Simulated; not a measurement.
Reactions of CH4ClFGe (`[CH3][GeH]([F])[Cl]`).

Computed with an electronic-structure code on PBE0-D4/def2-TZVP structures; ΔE is electronic, products minus reactants. CCSD(T)/CBS is the MP2 limit (def2-TZVPP, def2-QZVPP) plus CCSD(T) − MP2 in def2-TZVPP, frozen cores. This one scheme is used for every species. def2 core potentials past Kr. For Br, Ge, I outer-core shells are correlated without core-valence functions, which leaves a few kJ/mol of doubt a bond. Scalar relativity is left out up to krypton. Each species was taken in one conformer, which may not be the lowest.

Task: Order these by ΔE at CCSD(T)/CBS, lowest first. (Estimate.)
A. `[CH3][GeH]([F])[Cl]` + HI → `[CH3][GeH]([Cl])[I]` + H–F
B. `[CH3][GeH]([F])[Cl]` → `F[CH2][GeH2][Cl]`
C. `[CH3][GeH]([F])[Cl]` + HBr → `[CH3][GeH]([F])[Br]` + HCl
D. `[CH3][GeH]([F])[Cl]` + NH₃ → `[CH3][GeH]([NH2])[Cl]` + H–F
E. `[CH3][GeH]([F])[Cl]` + `[SiH3]N[SiH3]` → `[F][GeH]([Cl])[N]([SiH3])[SiH3]` + CH₄
F. `[CH3][GeH]([F])[Cl]` + H–F → `[F][GeH]([F])[Cl]` + CH₄
G. `[CH3][GeH]([F])[Cl]` + H₂S → `[CH3][GeH]([SH])[Cl]` + H–F

Result: F (-0.61 eV), E (-0.40 eV), A (-0.26 eV), C (-0.07 eV), G (+0.13 eV), D (+0.48 eV), B (+2.00 eV).

Largest T1 diagnostic: 0.012, for `[F][GeH]([F])[Cl]`.

Wall times of runs on species here: PBE0-D4/def2-TZVP vibrational analysis (15 runs), 1.2 s to 5.3 min each. They ran on 2 to 4 threads of various AMD EPYC, Arm Neoverse and Intel Xeon processors (where recorded), plus one NVIDIA H100 GPU for 2 of the runs. Some shared hosts and GPUs; development build.
